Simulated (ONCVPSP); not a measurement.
Before and after: ONCV potential for lawrencium

| Quantity | Value |
| --- | --- |
| Element | Lr (Z = 103) |
| Generator | ONCVPSP 4.0.1 |
| Type | optimised norm-conserving Vanderbilt (ONCV) |
| Functional | PBE |
| Relativity | scalar-relativistic |
| Frozen core | [Xe] 4f14 5d10 |
| Valence charge | 25 |
| Reference configuration | 5f14 6s2 6p6 7s1.5 (charge +1.5) |
| Partial waves | 6s+7s: rc 1.85 bohr, ncon 4, nbas 7, qcut 5.8 1/bohr, 2 projectors; 6p: rc 1.90 bohr, ncon 4, nbas 7, qcut 6.2 1/bohr, 2 projectors, debl 1.6 Ha; d scattering state at 0.12 Ha: rc 2.05 bohr, ncon 5, nbas 8, qcut 4.6 1/bohr, 2 projectors, debl 1.1 Ha; 5f: rc 1.00 bohr, ncon 3, nbas 7, qcut 12 1/bohr, 3 projectors, debl 1.2 Ha |
| Local potential | polynomial inside 0.85 bohr (lpopt 5, dvloc0 1 Ha) |
| Core correction | Teter function, fcfact 6, rcfact 1.05 |

In the d channel the program set the typed energies aside and used 0.050, 1.150 Ha.

All-electron outer shells of the reference configuration (PBE, scalar-relativistic, ld1.x):

```json
{"shell": "6s", "level (eV)": "-83.23", "outermost node (bohr)": "0.62", "outermost maximum (bohr)": "1.07"}
{"shell": "6p", "level (eV)": "-41.85", "outermost node (bohr)": "0.72", "outermost maximum (bohr)": "1.32"}
{"shell": "5f", "level (eV)": "-23.86", "outermost node (bohr)": "0.35", "outermost maximum (bohr)": "0.76"}
{"shell": "7s", "level (eV)": "-14.80", "outermost node (bohr)": "1.39", "outermost maximum (bohr)": "2.73"}
```

Change: fully relativistic.

Cutoffs: the cutoffs (Ha) at which the residual kinetic energy of the hardest occupied pseudo-wave falls to 1 and 0.1 mHa per electron; they do not see the model core or the augmentation charge, which bear on the density cutoff. Errors are all-electron minus pseudo energies relative to the spin-unpolarised reference configuration.

**Question.** How do hardness, ghosts and transferability respond?

**Answer.** The potential gets neither clearly harder nor softer (105 Ha and 279 Ha → 110 Ha and 283 Ha); both files keep a bound ghost (d, p, s); the lowest positive-energy flag moves from s at 177.1 eV to d3/2 at 3.5 eV; of the 4 tests that both files solve, the error grows in 0 and shrinks in 4 by more than 15 % and 0.3 meV (median size 5.8 → 0.1 meV).

| quantity | base | changed |
| --- | --- | --- |
| cutoff, loose | 105 Ha | 110 Ha |
| cutoff, tight | 279 Ha | 283 Ha |
| loose cutoff by channel | s 14 Ha, p 15 Ha, f 105 Ha | s 14 Ha, p 15 Ha, f 110 Ha |
| bound ghosts | s, p, d | s, p3/2, d5/2, p1/2 |
| GHOST(+) flags under 300 eV | s at 177.1 eV | d3/2 at 3.5 eV, s at 176.7 eV |
| error for 5f14 6s2 6p6 7s2 7p1, meV [ΔE -10.42 → -10.57 eV] | +6.5 | 0.0 |
| error for 5f14 6s2 6p6 7s2, meV [ΔE -6.56 eV] | +4.0 | 0.0 |
| error for 5f14 6s2 6p6 7s1, meV [ΔE 8.26 eV] | -5.0 | +0.2 |
| error for 5f14 6s1 6p6 7s2 7p1, meV [ΔE 69.50 → 68.77 eV] | -152 | -48 |
| s: phases at 1.88 bohr within 0.05 rad from the reference energy up to (Ha; the scan ends near 5) | to the end of the scan | to the end of the scan |
| rms error of d²Exc/dni dnj with the model core, mHa | 2.42 | 4.64 |

 A true bound ghost makes a file unfit for plane-wave use even where its test errors are small: the radial tests pick states by their node count and pass the ghost by.

Timing: of two timed runs behind this, the shorter needed 7.5 s of wall time and the longer 11 s, on one thread (processor not recorded).
